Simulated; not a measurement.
C₂H₁₂B₉, that is [nido-7,8-C2B9H12]- with one electron fewer. Total charge 0; doublet. Geometry r2SCAN-D4/def2-SVP, that of the charge -1 singlet; atoms count from 1.

Cartesian coordinates in Å:
```
C -0.349 -1.025 1.143
B -1.493 0.741 -0.428
B 1.377 0.763 -0.005
B -0.128 1.566 0.421
B 0.561 0.385 1.530
B 0.993 -0.585 -1.127
C -1.086 0.339 1.102
B 1.275 -0.923 0.575
B -0.746 -0.571 -1.516
B -0.060 -1.722 -0.287
B 0.083 0.989 -1.246
H -0.543 -1.634 2.031
H -2.469 1.410 -0.684
H 2.420 1.370 -0.040
H -0.271 2.712 0.773
H 0.884 0.643 2.662
H 1.747 -0.919 -2.013
H -1.729 0.580 1.953
H 2.177 -1.544 1.083
H -1.126 -0.818 -2.639
H -0.007 -2.928 -0.399
H 0.247 1.770 -2.155
H -1.758 -0.602 -0.734
```

Q: Estimate the Mulliken populations from the PBE0/def2-SVP orbitals of the program.

A: 
| atom | charge (e) | spin (α − β) |
| --- | --- | --- |
| C1 | -0.13 | 0.03 |
| B2 | 0.08 | 0.12 |
| B3 | 0.12 | 0.06 |
| B4 | 0.09 | 0.09 |
| B5 | -0.06 | -0.03 |
| B6 | -0.06 | -0.06 |
| C7 | -0.12 | 0.14 |
| B8 | 0.10 | 0.12 |
| B9 | 0.04 | 0.16 |
| B10 | -0.07 | 0.39 |
| B11 | -0.16 | -0.01 |
| H12 | 0.09 | 0.00 |
| H13 | 0.03 | 0.00 |
| H14 | -0.05 | 0.00 |
| H15 | 0.01 | 0.00 |
| H16 | 0.00 | 0.00 |
| H17 | -0.02 | 0.01 |
| H18 | 0.10 | 0.00 |
| H19 | 0.00 | 0.01 |
| H20 | 0.00 | -0.01 |
| H21 | 0.00 | 0.00 |
| H22 | -0.05 | 0.00 |
| H23 | 0.05 | -0.02 |
Mulliken values and Mayer orders depend strongly on the basis.

Q: Where does the spin sit?

A: Summed by element: C 0.17, B 0.84, H -0.01, of 1 unpaired in all. Largest on single atoms: B10 0.39, B9 0.16, C7 0.14.

Q: And the Mayer bond orders between bonded heavy atoms (over 0.3)?

A: C1–B5 0.49 (1.72 Å); C1–C7 0.95 (1.55 Å); C1–B8 0.52 (1.72 Å); C1–B10 0.75 (1.62 Å); B2–B4 0.38 (1.81 Å); B2–C7 0.75 (1.63 Å); B2–B9 0.32 (1.86 Å); B2–B11 0.56 (1.79 Å); B3–B4 0.46 (1.76 Å); B3–B5 0.51 (1.78 Å); B3–B6 0.49 (1.79 Å); B3–B8 0.45 (1.79 Å); B3–B11 0.48 (1.81 Å); B4–B5 0.46 (1.76 Å); B4–C7 0.55 (1.70 Å); B4–B11 0.53 (1.78 Å); B5–C7 0.48 (1.70 Å); B5–B8 0.48 (1.77 Å); B6–B8 0.53 (1.76 Å); B6–B9 0.49 (1.78 Å); B6–B10 0.46 (1.76 Å); B6–B11 0.49 (1.82 Å); B8–B10 0.38 (1.78 Å); B9–B10 0.66 (1.82 Å); B9–B11 0.51 (1.79 Å).
